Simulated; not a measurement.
Isoelectronic series with 62 electrons, each ion in its NIST ground configuration. All-electron calculation, Dirac Kohn-Sham, BLYP, spin-unpolarised, spherical densities, point nucleus; open shells fill j = l - 1/2 first. Program: a radial shooting solver on a logarithmic mesh with Libxc functionals. Total energies (hartree) and mean radii <r> (bohr):

ion,configuration,E (hartree),4f5/2,5s1/2,4d5/2
Sm,[Xe] 4f6 6s2,-10435.3728,1.017,1.411,0.6755
Ho5+,[Kr] 4d10 4f9 5s2 5p5,-12623.3539,0.7308,1.211,0.5963
Hf10+,[Kr] 4d10 4f12 5s2 5p2,-15068.3768,0.5980,1.035,0.5330
Ir15+,[Kr] 4d10 4f14 5s2,-17783.2578,0.5054,0.8944,0.4786
Pb20+,[Kr] 4d10 4f14 5s2,-20779.1435,0.4314,0.7770,0.4293
Fr25+,[Kr] 4d10 4f14 5s2,-24072.4612,0.3786,0.6858,0.3887
U30+,[Kr] 4d10 4f14 5s2,-27685.0432,0.3384,0.6126,0.3550
Bk35+,[Kr] 4d10 4f14 5s2,-31644.9865,0.3065,0.5520,0.3265
No40+,[Kr] 4d10 4f14 5s2,-35989.2527,0.2804,0.5007,0.3022

4f5/2 drops below 5s1/2 between Ir15+ and Pb20+.

Time and hardware: 9 timed runs behind this needed 0.1 to 0.14 s of wall time each (median 0.11 s), on one thread (processor not recorded).
